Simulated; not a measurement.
Reactions of `ClBCCl`.

Program: an electronic-structure code. Geometries: PBE0-D4/def2-TZVP. ΔE: electronic, gas phase. CBS: MP2 limit from def2 TZ/QZ plus the TZ coupled-cluster correction, frozen cores. This one scheme is used for every species, atoms too. Functionals use def2-TZVPP. Open shells (•) are unrestricted, without spin–orbit coupling. Spin–orbit coupling would lower the free atoms: a little for B, C, Cl. For Se outer-core shells are correlated without core-valence functions, so the limit isn't a true one: a few kJ/mol of doubt a bond, and 10 to 20 or more in all where bonds break to atoms. Scalar relativity is left out up to krypton. One conformer a species, not always the lowest. Close contacts that the SMILES don't draw, and that count in the energies: Cl···Al 2.55 Å in `[CH3][Al]([CH3])[O]BCl`.

```
                                                            reaction  CCSD(T)/CBS(def2) (eV)
                                   `ClBCCl` → B• + C• + 2 Cl• + 3 H•                   25.16
`ClBCCl` + `[CH3][Al]([CH3])[OH]` → `[CH3][Al]([CH3])[O]BCl` + `CCl`                   -1.68
                                `ClBCCl` + H₂Se → `ClB[SeH]` + `CCl`                       ?
                                   `ClBCCl` + `BS` → `SBBCl` + `CCl`                    0.16
                          `ClBCCl` + `N[SiH3]` → `[SiH3]NCBCl` + HCl                    0.18
```

(1) Fill in the missing values. (Estimate.)

Largest T1 diagnostic: 0.015, for `BS`.

Results:

(1) The program gave: `ClBCCl` + H₂Se → `ClB[SeH]` + `CCl`: -0.78 eV.

Wall-clock times of runs on species here (2 to 13 atoms): PBE0-D4/def2-TZVPP single point (11 runs), 0.2 to 6.5 s each on 2 to 4 threads, plus one NVIDIA H100 GPU for one of the runs; PBE0-D4/def2-TZVP vibrational analysis (9 runs), 1.5 s to 4.7 min each on 2 to 4 threads. They ran on various AMD EPYC, Arm Neoverse and Intel Xeon processors (where recorded). Some hosts and some GPUs were shared with other jobs. The program was a development build.
